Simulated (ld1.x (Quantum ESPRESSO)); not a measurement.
Plane-wave convergence, ultrasoft potential for Bk

* Element: Bk
* Generator: ld1.x (Quantum ESPRESSO) 7.5
* Type: ultrasoft
* Functional: LDA (PZ)
* Relativity: scalar-relativistic
* Frozen core: [Xe] 4f14 5d10
* Valence charge: 19
* Reference configuration: 5f9 6s2 6p6 6d0 7s2 7p0
* Partial waves: 6s (bound): rcut 2.00, rcutus 2.20 bohr; 7s (bound): rcut 2.00, rcutus 2.20 bohr; 6p (bound): rcut 2.20, rcutus 2.60 bohr; 7p (bound, empty): rcut 2.20, rcutus 2.60 bohr; 6d (bound, empty): rcut 3.70, rcutus 4.70 bohr; 6d channel at 4.45 Ry: rcut 3.70, rcutus 4.70 bohr; 5f (bound): rcut 0.90, rcutus 1.10 bohr; 5f channel at 0.9 Ry: rcut 0.90, rcutus 1.10 bohr
* Local potential: all-electron potential smoothed inside 2.90 bohr (lloc = -1)
* Core correction: Bessel-smoothed model core inside 0.65 bohr
* Augmentation charge: PSQ, inside the norm-conserving radii

The pseudo-atom Hamiltonian at the reference potential is diagonalised in spherical Bessel functions j_l(qr) that vanish at 20 bohr, with q² up to the cutoff. All-electron valence levels (Ry): 6s -4.0216, 7s -0.3045, 6p -1.7585, 7p -0.0701, 6d -0.0794, 5f -0.2744.

Q: How do the lowest levels (Ry) of each channel move with the cutoff, and are there ghosts?

A:

```json
{"cutoff (Ry)": "8", "s #1": "-4.0060", "s #2": "-0.2775", "s #3": "0.0087", "p #1": "-1.7436", "p #2": "-0.0590", "d #1": "-0.0794", "f #1": "0.1003", "f #2": "0.2104", "Σ f·Δε (mRy)": "3547.9"}
{"cutoff (Ry)": "15", "s #1": "-4.0210", "s #2": "-0.3005", "s #3": "0.0051", "p #1": "-1.7581", "p #2": "-0.0683", "d #1": "-0.0794", "f #1": "0.1003", "f #2": "0.2101", "Σ f·Δε (mRy)": "3384.5"}
{"cutoff (Ry)": "21", "s #1": "-4.0215", "s #2": "-0.3044", "s #3": "0.0045", "p #1": "-1.7584", "p #2": "-0.0699", "d #1": "-0.0794", "f #1": "0.1003", "f #2": "0.2099", "Σ f·Δε (mRy)": "3373.9"}
{"cutoff (Ry)": "35", "s #1": "-4.0216", "s #2": "-0.3045", "s #3": "0.0044", "p #1": "-1.7585", "p #2": "-0.0699", "d #1": "-0.0794", "f #1": "0.1002", "f #2": "0.2093", "Σ f·Δε (mRy)": "3372.8"}
{"cutoff (Ry)": "50", "s #1": "-4.0216", "s #2": "-0.3045", "s #3": "0.0044", "p #1": "-1.7585", "p #2": "-0.0699", "d #1": "-0.0794", "f #1": "0.1001", "f #2": "0.2060", "Σ f·Δε (mRy)": "3371.3"}
{"cutoff (Ry)": "60", "s #1": "-4.0216", "s #2": "-0.3045", "s #3": "0.0044", "p #1": "-1.7585", "p #2": "-0.0699", "d #1": "-0.0794", "f #1": "0.0975", "f #2": "0.1252", "Σ f·Δε (mRy)": "3348.2"}
{"cutoff (Ry)": "90", "s #1": "-4.0216", "s #2": "-0.3045", "s #3": "0.0044", "p #1": "-1.7585", "p #2": "-0.0699", "d #1": "-0.0794", "f #1": "-0.2456", "f #2": "0.1005", "Σ f·Δε (mRy)": "260.4"}
{"cutoff (Ry)": "120", "s #1": "-4.0216", "s #2": "-0.3045", "s #3": "0.0044", "p #1": "-1.7585", "p #2": "-0.0699", "d #1": "-0.0794", "f #1": "-0.2727", "f #2": "0.1005", "Σ f·Δε (mRy)": "16.0"}
{"cutoff (Ry)": "180", "s #1": "-4.0216", "s #2": "-0.3045", "s #3": "0.0044", "p #1": "-1.7585", "p #2": "-0.0700", "d #1": "-0.0794", "f #1": "-0.2742", "f #2": "0.1005", "Σ f·Δε (mRy)": "2.7"}
{"cutoff (Ry)": "230", "s #1": "-4.0216", "s #2": "-0.3045", "s #3": "0.0044", "p #1": "-1.7585", "p #2": "-0.0700", "d #1": "-0.0794", "f #1": "-0.2744", "f #2": "0.1005", "Σ f·Δε (mRy)": "1.3"}
{"cutoff (Ry)": "350", "s #1": "-4.0216", "s #2": "-0.3045", "s #3": "0.0044", "p #1": "-1.7585", "p #2": "-0.0700", "d #1": "-0.0794", "f #1": "-0.2745", "f #2": "0.1005", "Σ f·Δε (mRy)": "0.1"}
{"cutoff (Ry)": "400", "s #1": "-4.0216", "s #2": "-0.3045", "s #3": "0.0044", "p #1": "-1.7585", "p #2": "-0.0700", "d #1": "-0.0794", "f #1": "-0.2745", "f #2": "0.1005", "Σ f·Δε (mRy)": "0.0"}
```

Result: no extra level below or beside the all-electron valence levels (s, p, d, f tested); 10 mRy is reached at 160 Ry and 1 mRy at 260 Ry.

Run time: the run behind this needed 4.8 s of wall time on one thread (processor not recorded).
